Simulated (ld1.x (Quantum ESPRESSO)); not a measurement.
## PBE PAW dataset for Zr, fully relativistic all-electron reference.

The input file (ld1.x (Quantum ESPRESSO) 7.5):

```
&input
   title='Zr', zed=40., rel=2, dft='PBE', iswitch=3,
   config='[Kr] 4d2 5s1.5 5p0', rel_dist='average',
   nld=5, rlderiv=3.10, eminld=-6.0, emaxld=5.0, deld=0.02
 /
 &inputp
   pseudotype=3, lpaw=.true., tm=.true., lloc=-2, rcloc=1.20,
   nlcc=.true., rcore=1.65,
   which_augfun='BESSEL', rmatch_augfun=1.45,
   file_pseudopw='Zr.UPF', file_wfcaegen='ae.wfc', file_wfcncgen='nc.wfc', file_beta='beta', file_chi='chi', file_wfcusgen='us.wfc'
 /
6
4S  1  0   2.00   0.00  1.65  1.80  0.0
5S  2  0   1.50   0.00  1.65  1.80  0.0
4P  2  1   6.00   0.00  2.55  2.85  0.0
5P  3  1   0.00   0.00  2.55  2.85  0.0
4D  3  2   2.00   0.00  1.45  1.60  0.0
4D  3  2   0.00   2.00  1.45  1.60  0.0
 &test
   configts(1)='4s2 4p6 4d2 5s1.5 5p0'
 /
```

Command:

```bash
ld1.x < Zr.in > Zr.out
```

The program printed (shortened: banner, matrices, multipoles, cross overlaps and the repeated all-electron block are left out):

```
Program LD1 v.7.5
     --------------------------- All-electron run ----------------------------

     Zr
     dirac relativistic calculation

     atomic number is 40.00
     dft =PBE   lsd =0 sic =0 latt =0  beta=0.20 tr2=1.0E-14
     Exchange-correlation= PBE
                           (   1   4   3   4   0   0   0)
     mesh =1225 r(mesh) = 100.59681 a.u. xmin = -7.00 dx = 0.01250
     1 Ry =  13.60569312 eV, c = 137.03599908

     n l j   nl                  e(Ry)          e(Ha)          e(eV)
     Spin orbit split results
     1 0 0.5 1S 1( 2.00)     -1309.7802      -654.8901    -17820.4679
     2 0 0.5 2S 1( 2.00)      -181.6503       -90.8251     -2471.4782
     2 1 0.5 2P 1( 2.00)      -166.2979       -83.1489     -2262.5981
     2 1 1.5 2P 1( 4.00)      -159.9874       -79.9937     -2176.7396
     3 0 0.5 3S 1( 2.00)       -29.9672       -14.9836      -407.7246
     3 1 0.5 3P 1( 2.00)       -24.2526       -12.1263      -329.9729
     3 1 1.5 3P 1( 4.00)       -23.2480       -11.6240      -316.3048
     4 0 0.5 4S 1( 2.00)        -4.2381        -2.1190       -57.6620
     4 1 0.5 4P 1( 2.00)        -2.7081        -1.3540       -36.8451
     4 1 1.5 4P 1( 4.00)        -2.5778        -1.2889       -35.0724
     3 2 1.5 3D 1( 4.00)       -13.1759        -6.5880      -179.2675
     3 2 2.5 3D 1( 6.00)       -12.9924        -6.4962      -176.7708
     4 2 1.5 4D 1( 0.80)        -0.4956        -0.2478        -6.7424
     4 2 2.5 4D 1( 1.20)        -0.4857        -0.2428        -6.6077
     5 0 0.5 5S 1( 1.50)        -0.5226        -0.2613        -7.1106
     5 1 0.5 5P 1( 0.00)        -0.2838        -0.1419        -3.8607
     5 1 1.5 5P 1( 0.00)        -0.2743        -0.1371        -3.7318
     Averaged results
     1 0     1S 1( 2.00)     -1309.7802      -654.8901    -17820.4679
     2 0     2S 1( 2.00)      -181.6503       -90.8251     -2471.4782
     2 1     2P 1( 6.00)      -162.0909       -81.0455     -2205.3591
     3 0     3S 1( 2.00)       -29.9672       -14.9836      -407.7246
     3 1     3P 1( 6.00)       -23.5828       -11.7914      -320.8608
     4 0     4S 1( 2.00)        -4.2381        -2.1190       -57.6620
     4 1     4P 1( 6.00)        -2.6212        -1.3106       -35.6633
     3 2     3D 1(10.00)       -13.0658        -6.5329      -177.7695
     4 2     4D 1( 2.00)        -0.4896        -0.2448        -6.6616
     5 0     5S 1( 1.50)        -0.5226        -0.2613        -7.1106
     5 1     5P 1( 0.00)        -0.2774        -0.1387        -3.7748

     final scf error:  1.3E-15 reached in  24 iterations

     Etot =   -7197.705553 Ry,   -3598.852776 Ha,  -97929.772938 eV

     Ekin =    7438.345560 Ry,    3719.172780 Ha,  101203.847030 eV
     Encl =  -17361.322369 Ry,   -8680.661184 Ha, -236212.824358 eV
     Eh   =    2953.285052 Ry,    1476.642526 Ha,   40181.490123 eV
     Exc  =    -228.013796 Ry,    -114.006898 Ha,   -3102.285734 eV

     normalization and overlap integrals

     s(1S/1S) =  1.000000  <r> =   0.0371  <r2> =    0.0019  r(max) =   0.0241
     s(2S/2S) =  1.000000  <r> =   0.1623  <r2> =    0.0311  r(max) =   0.1368
     s(2P/2P) =  1.000000  <r> =   0.1387  <r2> =    0.0236  r(max) =   0.1066
     s(2P/2P) =  1.000000  <r> =   0.1430  <r2> =    0.0250  r(max) =   0.1107
     s(3S/3S) =  1.000000  <r> =   0.4583  <r2> =    0.2409  r(max) =   0.4060
     s(3P/3P) =  1.000000  <r> =   0.4549  <r2> =    0.2414  r(max) =   0.3960
     s(3P/3P) =  1.000000  <r> =   0.4654  <r2> =    0.2525  r(max) =   0.4060
     s(4S/4S) =  1.000000  <r> =   1.2132  <r2> =    1.6698  r(max) =   1.0764
     s(4P/4P) =  1.000000  <r> =   1.3478  <r2> =    2.0855  r(max) =   1.1602
     s(4P/4P) =  1.000000  <r> =   1.3788  <r2> =    2.1832  r(max) =   1.1896
     s(3D/3D) =  1.000000  <r> =   0.4505  <r2> =    0.2456  r(max) =   0.3451
     s(3D/3D) =  1.000000  <r> =   0.4540  <r2> =    0.2493  r(max) =   0.3495
     s(4D/4D) =  1.000000  <r> =   2.1981  <r2> =    5.9539  r(max) =   1.5859
     s(4D/4D) =  1.000000  <r> =   2.2219  <r2> =    6.0863  r(max) =   1.6058
     s(5S/5S) =  1.000000  <r> =   3.5661  <r2> =   14.4260  r(max) =   3.0760
     s(5P/5P) =  1.000000  <r> =   4.5597  <r2> =   23.7569  r(max) =   3.8521
     s(5P/5P) =  1.000000  <r> =   4.6560  <r2> =   24.7574  r(max) =   3.9006

     ------------------------ End of All-electron run ------------------------

     --------------------- Generating PAW atomic setup --------------------

      Generating local potential from pseudized AE potential:
      Matching radius rcloc =   1.2000
      Enforcing V''(0)=0 (lloc=-2)

      Local pseudo, rcloc= 1.205 Estimated cut-off energy=    21.01 Ry

      Computing core charge for nlcc:

       r > 1.67 : true rho core
       r < 1.67 : rho core = a sin(br)/r    a=   0.04  b=   1.74

      Integrated core pseudo-charge :   0.04

     Fully relativistic calculation: |psi|^2

     Wfc 4S LC norm =  0.99976517 SC norm =  0.00023482 missing  0.00000001
     Speed at rcutus      0.614 a.u.,  v/c =  0.004480,  (v/c)^2 = -0.00002007

     Wfc 5S LC norm =  0.99996933 SC norm =  0.00002853 missing  0.00000213
     Speed at rcutus      0.375 a.u.,  v/c =  0.002734,  (v/c)^2 =  0.00000748

     Wfc 4P LC norm =  0.99980781 SC norm =  0.00019216 missing  0.00000003
     Speed at rcutus      0.218 a.u.,  v/c =  0.001592,  (v/c)^2 = -0.00000254

     Wfc 4P LC norm =  0.99981514 SC norm =  0.00018477 missing  0.00000009
     Speed at rcutus      0.226 a.u.,  v/c =  0.001650,  (v/c)^2 = -0.00000272

     Wfc 5P LC norm =  0.99998135 SC norm =  0.00001834 missing  0.00000031
     Speed at rcutus      0.399 a.u.,  v/c =  0.002912,  (v/c)^2 =  0.00000848

     Wfc 5P LC norm =  0.99998203 SC norm =  0.00001473 missing  0.00000323
     Speed at rcutus      0.384 a.u.,  v/c =  0.002805,  (v/c)^2 =  0.00000787

     Wfc 4D LC norm =  0.99991870 SC norm =  0.00008127 missing  0.00000002
     Speed at rcutus      1.292 a.u.,  v/c =  0.009429,  (v/c)^2 =  0.00008890

     Wfc 4D LC norm =  0.99992024 SC norm =  0.00007745 missing  0.00000231
     Speed at rcutus      1.286 a.u.,  v/c =  0.009383,  (v/c)^2 =  0.00008804
      Wfc-us  4S rcutus= 1.797  Estimated cut-off energy=    16.58 Ry
      Wfc-us  5S rcutus= 1.797  Estimated cut-off energy=    32.70 Ry
      Wfc-us  4P rcutus= 2.818  Estimated cut-off energy=    11.21 Ry
      Wfc-us  4P rcutus= 2.818  Estimated cut-off energy=    11.17 Ry
      Wfc-us  5P rcutus= 2.818  Estimated cut-off energy=     8.68 Ry
      Wfc-us  5P rcutus= 2.818  Estimated cut-off energy=     8.61 Ry
      Wfc-us  4D rcutus= 1.586  Estimated cut-off energy=    44.07 Ry
      Wfc-us  4D rcutus= 1.586  Estimated cut-off energy=    44.03 Ry
      Wfc-us  4D rcutus= 1.586  Estimated cut-off energy=    50.92 Ry
      Wfc-us  4D rcutus= 1.586  Estimated cut-off energy=    50.72 Ry

     Required augmentation: BESSEL   radius:    1.450000
     Suggested rho cutoff for augmentation:  47.03 Ry

     Estimated PAW energy = -306.827836 Ryd

     ------------------- End of pseudopotential generation -------------------

     Computing logarithmic derivative in   3.09532
     Computing logarithmic derivative in   3.09532
     Computing the partial wave expansion
     R is outside the sphere for l=    0 j= 0.50
     R is outside the sphere for l=    0 j= 0.50
     R is outside the sphere for l=    1 j= 0.50
     R is outside the sphere for l=    1 j= 0.50
     R is outside the sphere for l=    1 j= 1.50
     R is outside the sphere for l=    1 j= 1.50
     R is outside the sphere for l=    2 j= 1.50
     R is outside the sphere for l=    2 j= 1.50
     R is outside the sphere for l=    2 j= 2.50
     R is outside the sphere for l=    2 j= 2.50

     ---------------------- Testing the pseudopotential ----------------------

     Zr
     dirac relativistic calculation

     atomic number is 40.00   valence charge is 12.00
     dft = SLA  PW   PBX  PBC   lsd =0 sic =0 latt =0  beta=0.20 tr2=1.0E-14
     mesh =1225 r(mesh) = 100.59681 xmin = -7.00 dx = 0.01250

     n l  j  nl             e AE (Ry)       e PS (Ry)    De AE-PS (Ry)
     1 0 0.5 4S   1( 2.00)       -4.23808       -4.23808        0.00000
     2 1 0.5 4P   1( 2.00)       -2.70806       -2.70807        0.00000
     2 1 1.5 4P   1( 4.00)       -2.57778       -2.57778        0.00000
     3 2 1.5 4D   1( 0.80)       -0.49556       -0.49555       -0.00001
     3 2 2.5 4D   1( 1.20)       -0.48566       -0.48566        0.00001
     2 0 0.5 5S   1( 1.50)       -0.52262       -0.52262       -0.00000
     3 1 0.5 5P   1( 0.00)       -0.28376       -0.28376       -0.00000
     3 1 1.5 5P   1( 0.00)       -0.27428       -0.27429        0.00000

     eps = 2.8E-15  iter =  4

     Etot =   -7197.705553 Ry,   -3598.852776 Ha,  -97929.772938 eV
     Etotps =  -306.827820 Ry,    -153.413910 Ha,   -4174.605155 eV

     Ekin =     137.679494 Ry,      68.839747 Ha,    1873.224946 eV
     Encl =    -287.644588 Ry,    -143.822294 Ha,   -3913.603992 eV
     Ehrt =      71.151070 Ry,      35.575535 Ha,     968.059621 eV
     Ecxc =    -228.013796 Ry,    -114.006898 Ha,   -3102.285729 eV
     (Ecc =      -0.011793 Ry,      -0.005897 Ha,      -0.160455 eV)

     ---------------------- End of pseudopotential test ----------------------
```

Generation and configuration tests took about 2.2 s on one core of a shared server CPU.

Transferability test of the new file with ld1.x, input:

```
&input
   title='Zr', zed=40., rel=2, dft='PBE', iswitch=2,
   config='[Kr] 4d2 5s1.5 5p0', rel_dist='average'
 /
 &test
   file_pseudo='Zr.UPF', nconf=8,
   configts(1)='4s2 4p6 4d2 5s1.5 5p0',
   configts(2)='4s2 4p6 4d2 5s2 5p0',
   configts(3)='4s2 4p6 4d2 5s1 5p0',
   configts(4)='4s2 4p6 4d2 5s0 5p0',
   configts(5)='4s2 4p6 4d2.5 5s1.5 5p0',
   configts(6)='4s2 4p6 4d1 5s2 5p1',
   configts(7)='4s1 4p6 4d2 5s2 5p0',
   configts(8)='4s2 4p6 4d3 5s0 5p0'
 /
```

```bash
ld1.x < Zr.test.in > Zr.test.out
```

Pseudopotential blocks of its output, shortened (energy terms left out; the distinct warnings before each block abridged to one line each):

```
     ---------------------- Testing the pseudopotential ----------------------

     n l  j  nl             e AE (Ry)       e PS (Ry)    De AE-PS (Ry)
     1 0 0.5 4S   1( 2.00)       -4.23808       -4.23808        0.00000
     2 1 0.5 4P   1( 2.00)       -2.70806       -2.70807        0.00000
     2 1 1.5 4P   1( 4.00)       -2.57778       -2.57778        0.00000
     3 2 1.5 4D   1( 0.80)       -0.49556       -0.49555       -0.00001
     3 2 2.5 4D   1( 1.20)       -0.48566       -0.48566        0.00001
     2 0 0.5 5S   1( 1.50)       -0.52262       -0.52262       -0.00000
     3 1 0.5 5P   1( 0.00)       -0.28376       -0.28376       -0.00000
     3 1 1.5 5P   1( 0.00)       -0.27428       -0.27429        0.00000

     eps = 2.8E-15  iter =  4

     Etot =   -7197.705553 Ry,   -3598.852776 Ha,  -97929.772938 eV
     Etotps =  -306.827820 Ry,    -153.413910 Ha,   -4174.605155 eV

     ---------------------- End of pseudopotential test ----------------------

          ---------------------- Testing the pseudopotential ----------------------

     n l  j  nl             e AE (Ry)       e PS (Ry)    De AE-PS (Ry)
     1 0 0.5 4S   1( 2.00)       -4.00421       -4.00426        0.00005
     2 1 0.5 4P   1( 2.00)       -2.47383       -2.47404        0.00021
     2 1 1.5 4P   1( 4.00)       -2.34347       -2.34367        0.00020
     3 2 1.5 4D   1( 0.80)       -0.27026       -0.27025       -0.00001
     3 2 2.5 4D   1( 1.20)       -0.26078       -0.26080        0.00001
     2 0 0.5 5S   1( 2.00)       -0.32624       -0.32629        0.00005
     3 1 0.5 5P   1( 0.00)       -0.11290       -0.11292        0.00001
     3 1 1.5 5P   1( 0.00)       -0.10573       -0.10575        0.00001

     eps = 3.7E-16  iter = 12

     Etot =   -7197.917214 Ry,   -3598.958607 Ha,  -97932.652734 eV
     Etotps =  -307.039493 Ry,    -153.519747 Ha,   -4177.485125 eV
     dEtot_ae =      -0.211661 Ry
     dEtot_ps =      -0.211674 Ry,   Delta E=       0.000013 Ry

     ---------------------- End of pseudopotential test ----------------------

          ---------------------- Testing the pseudopotential ----------------------

     n l  j  nl             e AE (Ry)       e PS (Ry)    De AE-PS (Ry)
     1 0 0.5 4S   1( 2.00)       -4.49471       -4.49466       -0.00005
     2 1 0.5 4P   1( 2.00)       -2.96467       -2.96445       -0.00022
     2 1 1.5 4P   1( 4.00)       -2.83435       -2.83414       -0.00021
     3 2 1.5 4D   1( 0.80)       -0.73989       -0.73982       -0.00007
     3 2 2.5 4D   1( 1.20)       -0.72951       -0.72946       -0.00005
     2 0 0.5 5S   1( 1.00)       -0.73080       -0.73068       -0.00011
     3 1 0.5 5P   1( 0.00)       -0.46813       -0.46808       -0.00004
     3 1 1.5 5P   1( 0.00)       -0.45647       -0.45643       -0.00004

     eps = 1.8E-15  iter = 16

     Etot =   -7197.392637 Ry,   -3598.696318 Ha,  -97925.515499 eV
     Etotps =  -306.514930 Ry,    -153.257465 Ha,   -4170.348078 eV
     dEtot_ae =       0.312916 Ry
     dEtot_ps =       0.312889 Ry,   Delta E=       0.000027 Ry

     ---------------------- End of pseudopotential test ----------------------

          ---------------------- Testing the pseudopotential ----------------------

     n l  j  nl             e AE (Ry)       e PS (Ry)    De AE-PS (Ry)
     1 0 0.5 4S   1( 2.00)       -5.06851       -5.06872        0.00021
     2 1 0.5 4P   1( 2.00)       -3.53661       -3.53633       -0.00028
     2 1 1.5 4P   1( 4.00)       -3.40581       -3.40552       -0.00028
     3 2 1.5 4D   1( 0.80)       -1.27825       -1.27802       -0.00024
     3 2 2.5 4D   1( 1.20)       -1.26684       -1.26662       -0.00022
     2 0 0.5 5S   1( 0.00)       -1.17863       -1.17828       -0.00035
     3 1 0.5 5P   1( 0.00)       -0.86860       -0.86850       -0.00009
     3 1 1.5 5P   1( 0.00)       -0.85227       -0.85220       -0.00007

     eps = 4.9E-16  iter = 12

     Etot =   -7196.441559 Ry,   -3598.220779 Ha,  -97912.575424 eV
     Etotps =  -305.564110 Ry,    -152.782055 Ha,   -4157.411506 eV
     dEtot_ae =       1.263994 Ry
     dEtot_ps =       1.263710 Ry,   Delta E=       0.000284 Ry

     ---------------------- End of pseudopotential test ----------------------

          ---------------------- Testing the pseudopotential ----------------------

     n l  j  nl             e AE (Ry)       e PS (Ry)    De AE-PS (Ry)
     1 0 0.5 4S   1( 2.00)       -3.92179       -3.92169       -0.00011
     2 1 0.5 4P   1( 2.00)       -2.39603       -2.39572       -0.00031
     2 1 1.5 4P   1( 4.00)       -2.26673       -2.26644       -0.00029
     3 2 1.5 4D   1( 1.00)       -0.21924       -0.21927        0.00003
     3 2 2.5 4D   1( 1.50)       -0.21044       -0.21049        0.00005
     2 0 0.5 5S   1( 1.50)       -0.30264       -0.30264        0.00001
     3 1 0.5 5P   1( 0.00)       -0.10047       -0.10049        0.00002
     3 1 1.5 5P   1( 0.00)       -0.09407       -0.09409        0.00002

     eps = 7.2E-15  iter = 16

     Etot =   -7197.879423 Ry,   -3598.939712 Ha,  -97932.138567 eV
     Etotps =  -307.001702 Ry,    -153.500851 Ha,   -4176.970949 eV
     dEtot_ae =      -0.173871 Ry
     dEtot_ps =      -0.173883 Ry,   Delta E=       0.000012 Ry

     ---------------------- End of pseudopotential test ----------------------

          ---------------------- Testing the pseudopotential ----------------------

     n l  j  nl             e AE (Ry)       e PS (Ry)    De AE-PS (Ry)
     1 0 0.5 4S   1( 2.00)       -4.29233       -4.29274        0.00040
     2 1 0.5 4P   1( 2.00)       -2.74924       -2.75046        0.00121
     2 1 1.5 4P   1( 4.00)       -2.61597       -2.61712        0.00115
     3 2 1.5 4D   1( 0.40)       -0.47213       -0.47190       -0.00023
     3 2 2.5 4D   1( 0.60)       -0.46082       -0.46061       -0.00021
     2 0 0.5 5S   1( 2.00)       -0.43144       -0.43145        0.00001
     3 1 0.5 5P   1( 0.33)       -0.18333       -0.18331       -0.00003
     3 1 1.5 5P   1( 0.67)       -0.17349       -0.17347       -0.00001

     eps = 5.1E-16  iter = 11

     Etot =   -7197.696772 Ry,   -3598.848386 Ha,  -97929.653473 eV
     Etotps =  -306.819118 Ry,    -153.409559 Ha,   -4174.486762 eV
     dEtot_ae =       0.008781 Ry
     dEtot_ps =       0.008702 Ry,   Delta E=       0.000079 Ry

     ---------------------- End of pseudopotential test ----------------------

          Warning: n=2, l=1 expected 0 nodes, found 1
     ---------------------- Testing the pseudopotential ----------------------

     n l  j  nl             e AE (Ry)       e PS (Ry)    De AE-PS (Ry)
     1 0 0.5 4S   1( 1.00)       -4.92147       -4.92413        0.00266
     2 1 0.5 4P   1( 2.00)       -3.35728       -3.36024        0.00296
     2 1 1.5 4P   1( 4.00)       -3.21903       -3.22187        0.00284
     3 2 1.5 4D   1( 0.80)       -0.99892       -0.99968        0.00076
     3 2 2.5 4D   1( 1.20)       -0.98573       -0.98650        0.00077
     2 0 0.5 5S   1( 2.00)       -0.83817       -0.83819        0.00002
     3 1 0.5 5P   1( 0.00)       -0.53976       -0.54004        0.00028
     3 1 1.5 5P   1( 0.00)       -0.52519       -0.52552        0.00033

     eps = 4.8E-15  iter = 13

     Etot =   -7193.469439 Ry,   -3596.734720 Ha,  -97872.137680 eV
     Etotps =  -302.590515 Ry,    -151.295257 Ha,   -4116.953688 eV
     dEtot_ae =       4.236113 Ry
     dEtot_ps =       4.237305 Ry,   Delta E=      -0.001191 Ry

     ---------------------- End of pseudopotential test ----------------------

          ---------------------- Testing the pseudopotential ----------------------

     n l  j  nl             e AE (Ry)       e PS (Ry)    De AE-PS (Ry)
     1 0 0.5 4S   1( 2.00)       -4.29446       -4.29417       -0.00029
     2 1 0.5 4P   1( 2.00)       -2.77481       -2.77360       -0.00120
     2 1 1.5 4P   1( 4.00)       -2.64684       -2.64569       -0.00115
     3 2 1.5 4D   1( 1.20)       -0.60498       -0.60494       -0.00004
     3 2 2.5 4D   1( 1.80)       -0.59582       -0.59580       -0.00002
     2 0 0.5 5S   1( 0.00)       -0.65666       -0.65644       -0.00022
     3 1 0.5 5P   1( 0.00)       -0.41425       -0.41418       -0.00008
     3 1 1.5 5P   1( 0.00)       -0.40423       -0.40414       -0.00008

     eps = 3.8E-15  iter = 14

     Etot =   -7197.364369 Ry,   -3598.682185 Ha,  -97925.130900 eV
     Etotps =  -306.486808 Ry,    -153.243404 Ha,   -4169.965451 eV
     dEtot_ae =       0.341184 Ry
     dEtot_ps =       0.341012 Ry,   Delta E=       0.000172 Ry

     ---------------------- End of pseudopotential test ----------------------
```
